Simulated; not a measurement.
Trial structure: CH7ClSi2 (intended: SMILES C[Si@H]([SiH3])Cl), force-field geometry of the drawing.

```xyz
11

C     -1.4537    -0.8391     0.0568
Si    -0.3858     0.6353    -0.3535
Si     1.7401     0.1691     0.1437
Cl    -1.0157     2.2875     0.7672
H     -1.3664    -1.0691     1.1386
H     -1.1179    -1.7146    -0.5359
H     -2.5108    -0.6093    -0.1887
H     -0.4994     0.9400    -1.7873
H      1.8471    -0.1366     1.5779
H      2.1800    -0.9937    -0.6414
H      2.5828     1.3304    -0.1774
```
Charge 0, spin multiplicity 1.

Problem. Describe the outcome of relaxing it with PBE0/def2-TZVP, restricted.

Solution. After 8 energy evaluations the energy has fallen by 3.00 kcal/mol and the intended bonds are there. The end point (C1): minimum.

Final geometry:
Distances (Å): C1–Si2 1.865, C1–H5 1.092, C1–H6 1.094, C1–H7 1.092, Si2–Si3 2.343, Si2–Cl4 2.073, Si2–H8 1.487, Si3–H9 1.488, Si3–H10 1.490, Si3–H11 1.486; angles (°): Si2–C1–H5 111.0, Si2–C1–H6 110.0, Si2–C1–H7 110.4, H5–C1–H6 108.4, H5–C1–H7 108.5, H6–C1–H7 108.4, C1–Si2–Si3 113.3, C1–Si2–Cl4 108.9, C1–Si2–H8 110.1, Si3–Si2–Cl4 107.5, Si3–Si2–H8 110.4, Cl4–Si2–H8 106.4, Si2–Si3–H9 109.9, Si2–Si3–H10 109.9, Si2–Si3–H11 110.3, H9–Si3–H10 108.6, H9–Si3–H11 109.2, H10–Si3–H11 108.8.

Bonds are judged by distance (1.2 times the sum of covalent radii, 1.32 for bridging hydrogen, 1.5 where pieces are held stiffly; atoms across a flat four-ring of two O, N, S or halogen bridges, and doubly bridged s-block atoms, are not joined).
